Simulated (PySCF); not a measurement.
Isomers of C7H12N2, one GFN2-xTB conformer each. Single-point energies are computed at PBE0/pcSseg-1 (PySCF, gas phase, no added dispersion term), electronic only.

| SMILES | GFN2-xTB relative energy (kJ/mol) |
| --- | --- |
| C=C[C@H]1C=NN(CC)C1 | 189.7 |
| CCCc1cncn1C | 0.0 |
| CCn1nc(C)cc1C | 21.3 |
| C=C/C(C)=N/N=C\CC | 229.9 |
| Cc1ccnn1C(C)C | 28.8 |
| C=CN1CCC(CC)=N1 | 138.2 |
| C=C[C@H]1CN(C)N=C1C | 171.3 |

Conformers: `[CH2:1]=[CH:2][C@H:3]1[CH:4]=[N:5][N:6]([CH2:7][CH3:8])[CH2:9]1` with C1–C2–C3–C4 114°, N5–N6–C7–C8 -73°; `[CH3:1][CH2:2][CH2:3][c:4]1[cH:5][n:6][cH:7][n:8]1[CH3:9]` with C1–C2–C3–C4 179°, C2–C3–C4–C5 -88°; `[CH3:1][CH2:2][n:3]1[n:4][c:5]([CH3:6])[cH:7][c:8]1[CH3:9]` with C1–C2–N3–N4 90°; `[CH2:1]=[CH:2]/[C:3]([CH3:4])=[N:5]/[N:6]=[CH:7]\[CH2:8][CH3:9]` with C1–C2–C3–C4 3°, C3–N5–N6–C7 -102°, N6–C7–C8–C9 122°; `[CH3:1][c:2]1[cH:3][cH:4][n:5][n:6]1[CH:7]([CH3:8])[CH3:9]` with N5–N6–C7–C8 61°; `[CH2:1]=[CH:2][N:3]1[CH2:4][CH2:5][C:6]([CH2:7][CH3:8])=[N:9]1` with C1–C2–N3–C4 0°, C5–C6–C7–C8 78°; `[CH2:1]=[CH:2][C@H:3]1[CH2:4][N:5]([CH3:6])[N:7]=[C:8]1[CH3:9]` with C1–C2–C3–C4 137°, C2–C3–C4–N5 104°, C3–C4–N5–C6 152°, C4–N5–N7–C8 -12°, C2–C3–C8–N7 -112°.

Task: What does PBE0/pcSseg-1 give for the same structures?

Result: 
```tsv
SMILES	PBE0/pcSseg-1 E (Eh)	PBE0/pcSseg-1 (kJ/mol)	GFN2-xTB (kJ/mol)	point group
CCCc1cncn1C	-382.97102	0.0	0.0	C1
CCn1nc(C)cc1C	-382.96742	9.4	21.3	C1
Cc1ccnn1C(C)C	-382.96402	18.4	28.8	Cs
C=CN1CCC(CC)=N1	-382.91831	138.4	138.2	C1
C=C[C@H]1CN(C)N=C1C	-382.90657	169.2	171.3	C1
C=C[C@H]1C=NN(CC)C1	-382.89867	190.0	189.7	C1
C=C/C(C)=N/N=C\CC	-382.89001	212.7	229.9	C1
```

Both levels put the same isomer lowest; measured from each level's own lowest isomer, the values differ by up to 17.2 kJ/mol (C=C/C(C)=N/N=C\CC: 229.9 against 212.7). As drawn, the lowest has an aromatic ring, which the highest lacks; the highest has a C=N bond, an N–N linkage and a C=C bond outside aromatic rings, which the lowest lacks. Neighbours about 10 kJ/mol apart or less (CCCc1cncn1C and CCn1nc(C)cc1C; CCn1nc(C)cc1C and Cc1ccnn1C(C)C) can change places with a better method, another conformer or zero-point energy.

Task: Which frontier levels, dipoles and rotational constants go with these structures?

Result: 
```csv
SMILES,"HOMO (eV, PBE0/pcSseg-1)",LUMO (eV),dipole (D),"A, B, C (MHz)"
CCCc1cncn1C,-6.21,0.80,4.32,"3172, 1039, 841.0"
CCn1nc(C)cc1C,-6.57,0.83,2.41,"2646, 1291, 942.7"
Cc1ccnn1C(C)C,-6.68,0.75,2.57,"2484, 1422, 1129"
C=CN1CCC(CC)=N1,-5.29,0.15,2.71,"4395, 894.3, 800.9"
C=C[C@H]1CN(C)N=C1C,-5.63,-0.06,1.76,"2810, 1231, 924.6"
C=C[C@H]1C=NN(CC)C1,-5.67,-0.12,1.93,"4665, 886.8, 833.3"
C=C/C(C)=N/N=C\CC,-6.29,-0.89,2.30,"3353, 774.3, 725.5"
```

Timing: 7 timed runs behind this (PBE0/pcSseg-1 NMR shielding; inputs of 21 atoms) needed 30 s to 1.8 min of wall time each (median 48 s), on one thread of various Arm Neoverse and Intel Xeon processors (where recorded). Some hosts were shared with other jobs, which can slow a run.
